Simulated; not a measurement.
Values are calculated unless marked as measured or tabulated.
Task: These are the eigenvalues of the occupied orbitals of an atom or ion with whole-number occupations (hartree). Level of theory: scalar-relativistic Kohn-Sham, LDA (Slater exchange, Perdew-Wang correlation), spin-polarised, spherical densities, finite nucleus; Fermi nuclear charge, rms radius of each element as measured or else 0.836 A^(1/3) + 0.57 fm (a radial shooting solver on a logarithmic mesh with Libxc functionals).

1s down: -5370.406
1s up: -5370.406
2s up: -1043.014
2s down: -1043.014
2p up: -835.0924
2p down: -835.0917
3s up: -271.7526
3s down: -271.7415
3p up: -215.2378
3p down: -215.2261
3d up: -173.0286
3d down: -173.0190
4s up: -73.59155
4s down: -73.58340
4p up: -55.20074
4p down: -55.19316
4d up: -39.12960
4d down: -39.12122
4f up: -22.96983
4f down: -22.95826
5s up: -17.86132
5s down: -17.82811
5p up: -11.92085
5p down: -11.88048
5d up: -6.38015
5d down: -6.33532
6s up: -3.40000
6s down: -3.36351
6p up: -2.00487
6p down: -1.97944
5f up: -1.34534
5f down: -1.30345

Which element is it, and in what charge state? The configuration may be excited. Open shells, if any, are filled with parallel spins first.

Result: Z = 101, mendelevium, charge +3: Md3+ in [Rn] 5f12. The list shows which subshells hold electrons but not how many an open one holds; the 1s level, -5370.4 hartree, gives Z - s = 103.6 by -(Z - s)^2/2, which with screening and relativity narrows Z to a few neighbours, and the depths of the outer levels then fix element, charge and occupations together.

Cost: the run behind this took 0.32 s of wall time on one thread (processor not recorded).
